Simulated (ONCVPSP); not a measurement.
**Plane-wave convergence, ONCV potential for curium**

ONCVPSP 4.0.1 input, shortened (lines: element, Z, core and valence counts, functional; n l f; lmax; l rc ep ncon nbas qcut; lloc lpopt rc5 dvloc0; l nproj debl; icmod fcfact rcfact), BLYP, fully relativistic:

```
  Cm 96.00   14    5  -106131      upf
    1    0    2.00
    2    0    2.00
    2    1    6.00
    3    0    2.00
    3    1    6.00
    3    2   10.00
    4    0    2.00
    4    1    6.00
    4    2   10.00
    4    3   14.00
    5    0    2.00
    5    1    6.00
    5    2   10.00
    5    3    7.00
    6    0    2.00
    6    1    6.00
    6    2    1.00
    7    0    1.75
    7    1    0.25
    2
    0    2.40    0.00    4    7    5.00
    1    2.40    0.00    3    7    7.10
    2    2.45    0.00    3    8    4.40
    4    5    2.20    0.00
    0    2    3.10
    1    2    1.60
    2    2    2.70
    0    0.00    0.00
```

Open shells are filled in proportion to 2j + 1.

**Question.** For each optimised wave give the share of its norm inside rc, the residual kinetic energy above qcut (Ha) and the cutoffs (Ha) for errors of 10, 1, 0.1 and 0.01 mHa per electron.

**Answer.**

| wave | norm inside rc | residual KE | 10 mHa | 1 mHa | 0.1 mHa | 0.01 mHa |
| --- | --- | --- | --- | --- | --- | --- |
| 6s | 0.980 | 5.0e-06 | 5.1 | 8.5 | 10.5 | 12.1 |
| 7s | 0.113 | 1.8e-05 | 3.0 | 8.6 | 11.0 | 15.4 |
| 6p j=3/2 | 0.862 | 1.1e-08 | 10.4 | 14.4 | 17.5 | 19.9 |
| 7p j=3/2 | 0.025 | 2.7e-09 | 2.6 | 9.9 | 14.2 | 17.5 |
| 6p j=1/2 | 0.947 | 1.0e-08 | 5.7 | 13.3 | 16.9 | 19.6 |
| 7p j=1/2 | 0.038 | 2.0e-09 | 3.8 | 6.0 | 14.1 | 17.8 |
| 6d j=5/2 | 0.339 | 1.5e-06 | 3.8 | 5.3 | 6.7 | 7.8 |
| d projector 2 j=5/2 | 0.189 | 8.4e-05 | 6.0 | 7.5 | 9.4 | 39.9 |
| 6d j=3/2 | 0.406 | 1.0e-06 | 4.3 | 6.1 | 7.4 | 8.7 |
| d projector 2 j=3/2 | 0.201 | 3.7e-05 | 6.3 | 7.1 | 7.9 | 27.1 |

The occupied waves need 14 Ha and 18 Ha for 1 and 0.1 mHa. Note: ghosts flagged at negative energy: s at -90.4 eV; no localised positive-energy state flagged. A true bound ghost makes a file unfit for plane-wave use. 1 of 4 tests not solved or not reliable.

Cost: the ONCVPSP run behind this needed 10 s of wall time on one thread (processor not recorded).
